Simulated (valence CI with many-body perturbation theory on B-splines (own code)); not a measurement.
# Fr6+: what the settings do

Calculated by configuration interaction combined with many-body perturbation theory (CI+MBPT): three valence electrons over a frozen Dirac-Fock core [Xe] 4f14 5d10, a basis of 6 s, 6 p, 5 d, 3 f, 1 g functions for each j, with the one-electron correlation potential Σ1, the two-electron term Σ2, the three-electron term Σ3, Breit, model QED; selected CI, second order for the rest, scaled by the run's own slope (own B-spline code, finite nucleus).

With an open or low-lying f shell, different configurations can be misplaced against each other by up to about 5,000 cm⁻¹. No measured levels were compared; by estimate levels hold to about 250 cm⁻¹ or 0.2 % of their energy and the worst to 1 %, as in measured heavy ions of charge 2 to 7; those with d or f electrons hold less well.

The reference run has the lowest level (6s^2 6p1/2) J=1/2 and an ionisation energy of 80.6569 eV. Its largest variational space holds 3756 state functions.

Levels are named by their leading jj configuration (3d3/2^4 stands for four electrons in 3d with j = 3/2), which in mixed levels can hold well under half, so a name can repeat and another be missing. Letters in brackets count levels of one name in rising energy.

Reference levels: (6s^2 6p3/2) J=3/2 54276, (6s 6p1/2^2) J=1/2 116992, (6s 6p1/2 6p3/2) J=3/2 [a] 155667, (6s 6p1/2 6p3/2) J=5/2 166873, (6s 6p1/2 6p3/2) J=3/2 [b] 181873, (6s 6p1/2 6p3/2) J=1/2 189441, (5f5/2 6s^2) J=5/2 201533, (5f7/2 6s^2) J=7/2 203593, (6s 6p3/2^2) J=5/2 214782, (6s^2 6d3/2) J=3/2 224654, (6s^2 6d5/2) J=5/2 237815, (6s 6p3/2^2) J=1/2 245804 cm⁻¹.

Task: Rank these changes by the mean size of the shift of these levels, smallest first.
A. box radius (bohr) 13.698 → 10.54
B. logarithmic knot step 0.27 → 0.8
C. logarithmic knot step 0.27 → 0.33
D. scale of Σ1 1 → 0

Result: A (1.4 cm⁻¹), C (15 cm⁻¹), D (5100 cm⁻¹), B (29000 cm⁻¹).

Cost: 5 timed runs behind this took 37 to 72 s of wall time each (median 69 s), on one thread of Arm Neoverse V2. The hosts were shared, so the times are rough.
